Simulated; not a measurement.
Species: U4+. Configuration: [Rn] 5f2.

All-electron calculation, non-relativistic Kohn-Sham, LDA (Slater exchange, Perdew-Wang correlation), spin-unpolarised, spherical densities, point nucleus; relativity is left out, which matters for an element this heavy. Program: a radial shooting solver on a logarithmic mesh with Libxc functionals.

Energy parts (eV):
| part | energy |
|---|---|
| total | -698125.16 |
| kinetic | 697933.22 |
| electron-nucleus | -1652914.10 |
| Hartree | 268384.18 |
| exchange-correlation | -11528.46 |

Orbitals (lengths in bohr, moments of r in powers of bohr; <r^-3> diverges for s and p1/2; r(max) is where P^2 peaks; r(90%) holds 90 % of the orbital's charge):
| orbital | occ. | eigenvalue (eV) | r(max) | <r^-3> | r(90%) |
|---|---|---|---|---|---|
| 1s | 2 | -100431.8 | 0.01092 | - | 0.0292 |
| 2s | 2 | -17448.97 | 0.05908 | - | 0.105 |
| 2p | 6 | -16886.43 | 0.04570 | 28120 | 0.0935 |
| 3s | 2 | -4424.194 | 0.1597 | - | 0.249 |
| 3p | 6 | -4148.288 | 0.1496 | 6362 | 0.241 |
| 3d | 10 | -3631.219 | 0.1165 | 1158 | 0.217 |
| 4s | 2 | -1142.528 | 0.3485 | - | 0.521 |
| 4p | 6 | -1015.321 | 0.3451 | 1639 | 0.526 |
| 4d | 10 | -777.7688 | 0.3325 | 273.6 | 0.533 |
| 4f | 14 | -448.6767 | 0.2820 | 70.15 | 0.538 |
| 5s | 2 | -279.2494 | 0.7169 | - | 1.06 |
| 5p | 6 | -230.0010 | 0.7390 | 393.1 | 1.12 |
| 5d | 10 | -143.9148 | 0.7952 | 54.59 | 1.27 |
| 6s | 2 | -71.2084 | 1.513 | - | 2.29 |
| 6p | 6 | -56.5239 | 1.643 | 72.71 | 2.54 |
| 5f | 2 | -47.0194 | 0.9821 | 7.480 | 1.89 |

The highest occupied level is 5f at -47.019 eV. The electron density at the nucleus is 5.613e+05 e/bohr^3. For comparison, the ionisation energy in NIST's Atomic Spectra Database is 46 eV (theoretical). In exact Kohn-Sham theory the highest level is minus the ionisation energy, but local and semilocal functionals leave it too shallow, through self-interaction and a potential that decays too fast; potentials with the right tail come closer. Virial ratio -V/T = 2.00028. Summed over all electrons, <r^2> = 50.17 bohr^2, which gives a Langevin (diamagnetic) susceptibility term of -39.7 x 10^-6 cm^3/mol.

Beside tabulated values, note that spin-unpolarised runs miss the spin-polarisation part of the exchange energy of open shells.

The calculation behind this took 0.16 s (wall time) on one thread (processor not recorded).
